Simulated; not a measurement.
Ionisation ladder of francium, from Fr44+ to Fr65+. Each ion is in the ground configuration listed by NIST, and IE = E(next ion) - E(this ion). Calculated with a radial shooting solver on a logarithmic mesh with Libxc functionals: scalar-relativistic Kohn-Sham, BLYP, spin-polarised, spherical densities, finite nucleus; open shells are filled with parallel spins first (spin-orbit coupling, left out, can overturn this in heavy ions); Fermi nuclear charge, rms radius 5.6951 fm.

species      configuration  E (hartree)  IE, Delta-SCF (eV)  -e(HOMO) (eV)     HOMO  <r> HOMO (bohr)  IE, NIST (eV)       kind  error (eV)
Fr44+             [Kr] 4d7  -22990.3149              2331.5         2300.4  4d down            0.340           2317     theory       +14.5
Fr45+             [Kr] 4d6  -22904.6336              2397.0         2365.8  4d down            0.338           2384     theory       +13.0
Fr46+             [Kr] 4d5  -22816.5463              2480.1         2447.9    4d up            0.336           2450     theory       +30.1
Fr47+             [Kr] 4d4  -22725.4042              2547.8         2515.5    4d up            0.334           2564     theory       -16.2
Fr48+             [Kr] 4d3  -22631.7732              2615.9         2583.4    4d up            0.332           2631     theory       -15.1
Fr49+             [Kr] 4d2  -22535.6398              2684.3         2651.7    4d up            0.330           2706     theory       -21.7
Fr50+             [Kr] 4d1  -22436.9929              2752.9         2720.2    4d up            0.328           2774     theory       -21.1
Fr51+                 [Kr]  -22335.8250              3114.0         3082.4       4p            0.329           3049     theory       +65.0
Fr52+    [Ar] 3d10 4s2 4p5  -22221.3871              3181.3         3150.0  4p down            0.328           3115     theory       +66.3
Fr53+    [Ar] 3d10 4s2 4p4  -22104.4759              3248.0         3217.0  4p down            0.326           3190     theory       +58.0
Fr54+    [Ar] 3d10 4s2 4p3  -21985.1141              3334.0         3301.5    4p up            0.325           3257     theory       +77.0
Fr55+    [Ar] 3d10 4s2 4p2  -21862.5918              3403.0         3370.7    4p up            0.323           3556     theory      -153.0
Fr56+    [Ar] 3d10 4s2 4p1  -21737.5345              3471.0         3439.3    4p up            0.322           3635     theory      -164.0
Fr57+        [Ar] 3d10 4s2  -21609.9769              3847.2         3815.4       4s            0.310           3828     theory       +19.2
Fr58+        [Ar] 3d10 4s1  -21468.5935              3925.9         3893.2    4s up            0.309           3907  semi-emp.       +18.9
Fr59+            [Ar] 3d10  -21324.3204              6427.4         6353.1       3d            0.143           6365     theory       +62.4
Fr60+             [Ar] 3d9  -21088.1172              6584.7         6509.8  3d down            0.143           6516     theory       +68.7
Fr61+             [Ar] 3d8  -20846.1351              6742.8         6667.6  3d down            0.142           6678     theory       +64.8
Fr62+             [Ar] 3d7  -20598.3405              6901.8         6826.2  3d down            0.141           6849     theory       +52.8
Fr63+             [Ar] 3d6  -20344.7056              7061.2         6985.4  3d down            0.140           7013     theory       +48.2
Fr64+             [Ar] 3d5  -20085.2106              7266.9         7188.4    3d up            0.139           7172     theory       +94.9
Fr65+             [Ar] 3d4  -19818.1573              7432.3         7353.4    3d up            0.138           7500     theory       -67.7

Reference values: NIST Atomic Spectra Database (exp. = measured, semi-emp. = semi-empirical, theory = theoretical value adopted there). The ionisation energy per charge of the ion left behind rises most, in proportion, at Fr59+ ([Ar] 3d10), from 66.540 to 107.12 eV. Open shells are spherical and high-spin; term and fine-structure splittings are not resolved. Spin-orbit splitting is averaged out at the scalar-relativistic level.

Cost: 23 timed runs behind this needed 0.13 to 0.21 s of wall time each (median 0.18 s), on one thread (processor not recorded).
